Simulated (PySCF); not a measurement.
Circular dichroism: `F[C@H]1C=C[C@@H]2C[C@@]21Cl`, C6H6ClF

Geometry:
```csv
atom,x (Å),y (Å),z (Å)
F1,1.966,0.945,1.183
C2,1.036,0.802,0.176
C3,1.330,-0.421,-0.653
C4,0.352,-1.317,-0.590
C5,-0.784,-0.837,0.224
C6,-1.447,0.420,-0.298
C7,-0.362,0.525,0.724
Cl8,-0.733,1.114,2.326
H9,1.079,1.737,-0.398
H10,2.262,-0.514,-1.179
H11,0.347,-2.279,-1.071
H12,-1.361,-1.532,0.813
H13,-2.454,0.625,0.030
H14,-1.231,0.734,-1.309
```

The calculation used TDDFT B3LYP/def2-SVPD circular dichroism and optical rotation, one conformer, gas phase in PySCF. Geometry: GFN2-xTB.

States above about 7.3 eV (minus the energy of the highest occupied orbital) lie near or above the ionisation threshold and depend on the basis.

What are the CIP labels of the stereocentres?

C2 S, C5 S, C7 R.

List the lowest 12 singlet excitations with oscillator and rotatory strengths.

Rotatory strengths R in 10⁻⁴⁰ esu² cm², velocity form and length form (origin at the centre of mass); f in length form.
```
state  E (eV)  λ (nm)      f  R (velocity)  R (length)                                  main
    1    5.65     219  0.027          -8.9       -10.7      HOMO→LUMO 0.81, HOMO−1→LUMO 0.15
    2    6.20     200  0.036          -5.7        -4.2      HOMO−1→LUMO 0.77, HOMO→LUMO 0.10
    3    6.54     189  0.012          +7.4        +6.7  HOMO→LUMO+1 0.83, HOMO−1→LUMO+1 0.08
    4    6.88     180  0.044         +29.4       +30.2                      HOMO−2→LUMO 0.80
    5    6.96     178  0.029         +26.2       +23.0  HOMO→LUMO+2 0.50, HOMO−1→LUMO+1 0.40
    6    7.11     174  0.049          -2.8        -2.0  HOMO−1→LUMO+1 0.42, HOMO→LUMO+2 0.39
    7    7.37     168  0.005         -10.8       -10.9                      HOMO−3→LUMO 0.90
    8    7.46     166  0.008         +17.9       +21.8  HOMO→LUMO+3 0.68, HOMO−1→LUMO+2 0.21
    9    7.53     165  0.024         -30.1       -30.9    HOMO→LUMO+4 0.56, HOMO→LUMO+3 0.20
   10    7.61     163  0.014         -13.0       -13.5  HOMO−1→LUMO+2 0.52, HOMO→LUMO+4 0.29
   11    7.70     161  0.010         +29.4       +29.2                    HOMO−2→LUMO+1 0.72
   12    7.81     159  0.011         -10.5       -10.1                      HOMO→LUMO+5 0.91
```

Among the states computed, the strongest CD band (largest |R|) is state 9. The largest dissymmetry factor in size, g = 4R/(D+G), with D and G the electric and magnetic dipole strengths, is +0.034 for state 11 (velocity form, f = 0.010), among bands with |R| over 0.5. The mirror image has the same energies and oscillator strengths and all R with the opposite sign.

Run time: the PySCF run behind this (14 atoms in its input) took 1.8 min (wall time) on one thread of Arm Neoverse V1, with a peak memory of 0.94 GiB. The host was shared with other jobs, which can slow a run.
